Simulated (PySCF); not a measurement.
Assigning NMR signals

Bonds (- single, = double, # triple, : aromatic): C1-C2 1.498 Å, C2:C3 1.393 Å, C3:C4 1.386 Å, C4:C5 1.387 Å, C5:C6 1.380 Å, C6-F7 1.340 Å, C6:C8 1.381 Å, C8:C2 1.391 Å. C1 carries H9, H10, H11; C3 carries H12; C4 carries H13; C5 carries H14; C8 carries H15.

How the numbers were obtained: shieldings: GIAO B97-2/pcSseg-2, geometry: PBE0-D3(BJ)/def2-TZVP, in PySCF 2.14 (non-relativistic, one conformer, no solvent model, one averaged value for each set of equivalent atoms).

Shifts are taken against calculated references (same method and geometry level): 13C and 1H against TMS.

(1) Assign these signals to the numbered atoms. 13C{1H} NMR (computed): δ 173.6 (C), 148.9 (C), 136.5 (CH), 130.1 (CH), 122.3 (CH), 117.9 (CH), 24.3 (CH3).

(2) Assign these signals to the numbered atoms. 1H NMR (600 MHz, computed): δ 7.49 (m, 1H), 7.19 (d, 1H), 7.09 (m, 1H), 7.05 (m, 1H), 2.43 (s, 3H).

## Answers

(1) 
| δ (ppm) | atoms | environment | reason |
| --- | --- | --- | --- |
| 173.6 | C6 | aromatic carbon bearing fluorine | an ipso carbon deshielded by its heteroatom |
| 148.9 | C2 | substituted aromatic carbon | – |
| 136.5 | C4 | aromatic CH | the aromatic region |
| 130.1 | C3 | aromatic CH | – |
| 122.3 | C8 | aromatic CH | – |
| 117.9 | C5 | aromatic CH | – |
| 24.3 | C1 | methyl carbon on an aromatic ring | saturated and bonded to C and H only |

(2) 
7.49 → H13, hydrogen on an aromatic CH: it sits in the deshielding region of the aromatic ring current
7.19 → H12, hydrogen on an aromatic CH
7.09 → H15, hydrogen on an aromatic CH
7.05 → H14, hydrogen on an aromatic CH
2.43 → H9/H10/H11, hydrogen on a methyl carbon on an aromatic ring: benzylic-type position, deshielded by the ring

H12 and H15; H15 and H14 lie closer than the usual error of such a calculation, so a measured spectrum could show them in the other order.

Splittings by 19F in the carbon and heteronuclear signals aren't shown, as no couplings were computed. Shifts are as computed. Against solution values, carbons near 30 ppm lie about +3 ppm off and those near 130 ppm about +7 ppm. Of 1211 compounds with measured shifts, 218 miss one by over three times the rms of a fit or turn the order of signals round; such compounds aren't used in these exercises. Multiplicities follow the n + 1 count of equivalent neighbours, as no J values were calculated; m marks all less simple cases, F and P coupling included.

Timing: the B97-2/pcSseg-2 NMR shielding run behind this (15 atoms in its input) took 33 s on 2 threads of Intel Xeon 6975P-C, with a peak memory of 2.6 GiB. The host was shared with other jobs.
